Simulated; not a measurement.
Gas-phase electronic energies from the program, PBE0-D4/def2-TZVP geometries. CBS: MP2 limit from def2 TZ/QZ plus the TZ coupled-cluster correction, frozen cores. Functionals use def2-TZVPP. Elements past krypton have def2 core potentials. For Sn outer-core shells are correlated without core-valence functions, which leaves a few kJ/mol of doubt a bond. One conformer a species, not always the lowest.

Consider the formal exchange of groups at the Si–C bond: `O[SiH](O)/C=C/[SiH3]` + `[Cl][SnH]([Cl])[Cl]` → `[SiH3][Sn]([Cl])([Cl])[Cl]` + `C=C[SiH](O)O`.

`O[SiH](O)/C=C/[SiH3]`:

Cartesian coordinates in Å:
```
O -1.123 1.671 2.082
Si -1.068 1.371 0.471
O -0.099 2.427 -0.336
C -0.353 -0.327 0.306
C 0.647 -0.607 -0.537
Si 1.393 -2.304 -0.729
H -1.522 2.489 2.379
H -2.437 1.487 -0.110
H -0.522 3.020 -0.957
H -0.764 -1.129 0.919
H 1.052 0.210 -1.136
H 1.262 -2.778 -2.134
H 0.690 -3.249 0.178
H 2.843 -2.281 -0.396
```

`[Cl][SnH]([Cl])[Cl]`:

```xyz
5

Cl    0.116    0.323    2.218
Sn    0.042   -0.158   -0.030
Cl    1.463    1.304   -1.094
Cl   -2.090    0.299   -0.761
H     0.469   -1.767   -0.333
```

`[SiH3][Sn]([Cl])([Cl])[Cl]`:

Cartesian coordinates in Å:
```
Si 0.989 -1.066 0.109
Sn -0.752 0.809 -0.082
Cl -1.016 1.572 -2.254
Cl -2.860 0.156 0.622
Cl -0.209 2.672 1.183
H 2.275 -0.510 -0.371
H 0.518 -2.181 -0.744
H 1.054 -1.452 1.537
```

`C=C[SiH](O)O`:

Z-matrix (Å, degrees):
```
Si
C 1 1.850
O 1 1.645 2 111.7
O 1 1.645 2 105.0 3 122.8
H 1 1.482 2 113.5 3 -116.0
C 2 1.331 1 123.3 3 -125.4
H 2 1.089 1 118.4 3 54.2
H 3 0.959 1 116.8 2 49.8
H 4 0.958 1 117.3 2 173.4
H 6 1.087 2 122.2 1 179.5
H 6 1.086 2 121.3 1 -0.5
```

```csv
level,ΔE (kcal/mol)
PBE-D4,-14.0
PBE0-D4,-13.4
```

Q: What does CCSD(T)/CBS give? (Estimate.)

A: Computed: -12.6 kcal/mol. The listed levels differ from it by -1.4, -0.8 kcal/mol.

Largest T1 diagnostic among the species: 0.012.

In def2-TZVPP, CCSD(T) changes the Hartree–Fock value by −0.8 kcal/mol (the triples alone add −0.0 kcal/mol) and MP2 changes it by −1.3 kcal/mol.

CCSD(T)/CBS has its own doubt, a few kJ/mol and more with outer-core shells, so smaller differences from it don't rank the levels.

Wall times of runs on species here (5 to 14 atoms): PBE-D4/def2-TZVPP single point (4 runs), 1.4 to 63 s each on 2 to 4 threads, plus one NVIDIA H100 GPU for one of the runs; PBE0-D4/def2-TZVPP single point (4 runs), 2.2 to 29 s each on 2 to 4 threads, plus one NVIDIA H100 GPU for one of the runs; CCSD(T)/def2-TZVPP single point (4 runs), 16 s to 2.4 min each on 2 to 4 threads, plus one NVIDIA H100 GPU for one of the runs; PBE0-D4/def2-TZVP vibrational analysis (3 runs), 54 s to 2.2 min each on 4 threads. They ran on various AMD EPYC, Arm Neoverse and Intel Xeon processors. The hosts and some GPUs were shared, so the times are rough. The program was a development build.
